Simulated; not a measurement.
Consider the hydrogenolysis of a B–N bond: `CB(N)N` + H₂ → `CBN` + NH₃.

Computed with an electronic-structure code on PBE0-D4/def2-TZVP structures; ΔE is electronic, products minus reactants. CBS: MP2 limit from def2 TZ/QZ plus the TZ coupled-cluster correction, frozen cores. This one scheme is used for every species. Functionals use def2-TZVPP. B3LYP here is the variant with VWN-RPA as its local correlation; programs differ in this. HSE06 is defined as in plane-wave codes. Each species was taken in one conformer, which may not be the lowest.

```
           level  ΔE (kJ/mol)  difference from CCSD(T)/CBS
         BLYP-D4         65.8                          2.2
      r2SCANh-D4         67.8                          4.2
      r2SCAN0-D4         67.3                          3.7
        HSE06-D4         63.7                          0.1
        BHLYP-D4         64.0                          0.4
          B2PLYP         61.2                         -2.4
          revPBE         54.2                         -9.4
          r2SCAN         67.0                          3.4
           B3LYP         57.7                         -5.9
         r2SCAN0         65.9                          2.3
           BHLYP         58.8                         -4.8
CCSD(T)/def2-SVP         65.0                          1.4
 CCSD/def2-TZVPP         59.5                         -4.1
  MP2/def2-QZVPP         68.8                          5.2
   MP2/CBS(def2)         69.5                          5.9
  CCSD/CBS(def2)         61.1                         -2.5
     CCSD(T)/CBS         63.6                            0
```

Largest T1 diagnostic among the species: 0.011.

Leaving LDA and LC-ωPBE aside and taking each functional with its dispersion term where it has one, the values, not all of them listed here, spread over 7.0 kJ/mol, from B2PLYP to r2SCAN-D4. LDA lies +14.3 kJ/mol from PBE without D4. In def2-TZVPP, CCSD(T) changes the Hartree–Fock value by +10.0 kJ/mol (the triples alone add +2.4 kJ/mol) and MP2 changes it by +15.9 kJ/mol. The D4 term adds +7.3 kJ/mol with B3LYP and +3.9 kJ/mol with PBE0; it sums over pairs of atoms, weighted by their polarisabilities, and B3LYP, whose exchange is more repulsive, gets the larger term.

CCSD(T)/CBS has its own doubt, a few kJ/mol and more with outer-core shells, so smaller differences from it don't rank the levels.

Wall times of runs on species here (2 to 11 atoms): LC-wPBE/def2-TZVPP single point, 0.75 s; PBE0-D4/def2-TZVPP single point (4 runs), 0.05 to 2.8 s each; r2SCAN0-D4/def2-TZVPP single point (4 runs), 0.15 to 4.2 s each; r2SCAN-D4/def2-TZVPP single point (4 runs), 0.2 to 3.7 s each; CCSD(T)/def2-QZVPP single point (2 runs), 0.15 to 10 s each; PBE0-D4/def2-TZVP vibrational analysis (4 runs), 0.15 s to 2.3 min each. They ran on 2 threads of AMD EPYC 7R13 (where recorded). Some hosts were shared, and the program was a development build.
